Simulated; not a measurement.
Species: HBClO, SMILES `O[B-]Cl` (charge -1, multiplicity 3).

Give a relaxed geometry from B3LYP-D3(BJ)/def2-TZVPD.

This is not unique; one that fits is the end point of this relaxation (other conformers can exist; outside a Z-matrix the atoms follow the SMILES, hydrogens last).
Z-matrix (Å, degrees):
```
B
O 1 1.4210
H 2 0.9653 1 111.07
Cl 1 1.9019 2 120.87 3 -85.36
```
